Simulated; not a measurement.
The numbers below are computed, except where a source is named.
Mo XXXIV, configuration [He] 2s2 2p5 (the NIST ground configuration).

Level of theory: Dirac Kohn-Sham, HCTH/407, spin-unpolarised, spherical densities, finite nucleus; open shells are shared between the two j in proportion to 2j + 1; Fermi nuclear charge, rms radius 4.4091 fm (a radial shooting solver on a logarithmic mesh with Libxc functionals).

Energy parts (eV):
| part | energy |
|---|---|
| total | -83913.271 |
| kinetic | 87592.575 |
| electron-nucleus | -179249.217 |
| Hartree | 9482.337 |
| exchange-correlation | -1738.965 |

Orbitals (lengths in bohr, moments of r in powers of bohr; <r^-3> diverges for s and p1/2; r(90%) holds 90 % of the orbital's charge):
1s1/2: occ. 2; eigenvalue (eV) -21847.76; <r> 0.03513; <r^4> 7.158e-06; r(90%) 0.0629; small-component weight 2.35e-02
2s1/2: occ. 2; eigenvalue (eV) -4654.094; <r> 0.1489; <r^4> 0.001146; r(90%) 0.229; small-component weight 5.11e-03
2p1/2: occ. 1.66667; eigenvalue (eV) -4471.427; <r> 0.1263; <r^4> 0.0007367; r(90%) 0.205; small-component weight 5.07e-03
2p3/2: occ. 3.33333; eigenvalue (eV) -4357.232; <r> 0.1305; <r^-3> 2560; <r^4> 0.0008175; r(90%) 0.211; small-component weight 4.93e-03
3s1/2: occ. 0; eigenvalue (eV) -1906.913; <r> 0.3565; <r^4> 0.03026; r(90%) 0.516; small-component weight 1.99e-03
3p1/2: occ. 0; eigenvalue (eV) -1845.490; <r> 0.3387; <r^4> 0.02637; r(90%) 0.500; small-component weight 1.96e-03
3p3/2: occ. 0; eigenvalue (eV) -1815.794; <r> 0.3448; <r^-3> 675.1; <r^4> 0.02815; r(90%) 0.509; small-component weight 1.92e-03
3d3/2: occ. 0; eigenvalue (eV) -1737.479; <r> 0.2985; <r^-3> 116.5; <r^4> 0.01718; r(90%) 0.453; small-component weight 1.83e-03
3d5/2: occ. 0; eigenvalue (eV) -1730.088; <r> 0.3005; <r^-3> 111.2; <r^4> 0.01754; r(90%) 0.455; small-component weight 1.82e-03

The highest occupied level is 2p3/2 at -4357.2 eV. The electron density at the nucleus is 8.95e+04 e/bohr^3. For comparison, the ionisation energy in NIST's Atomic Spectra Database is 4430 eV (semi-empirical). In exact Kohn-Sham theory the highest level is minus the ionisation energy, but local and semilocal functionals leave it too shallow, through self-interaction and a potential that decays too fast; potentials with the right tail come closer. Summed over all electrons, <r^2> = 0.1566 bohr^2, which gives a Langevin (diamagnetic) susceptibility term of -0.124 x 10^-6 cm^3/mol.

Beside tabulated values, note that spin-unpolarised runs miss the spin-polarisation part of the exchange energy of open shells.

Cost: the calculation behind this took 0.07 s (wall time) on one thread (processor not recorded).
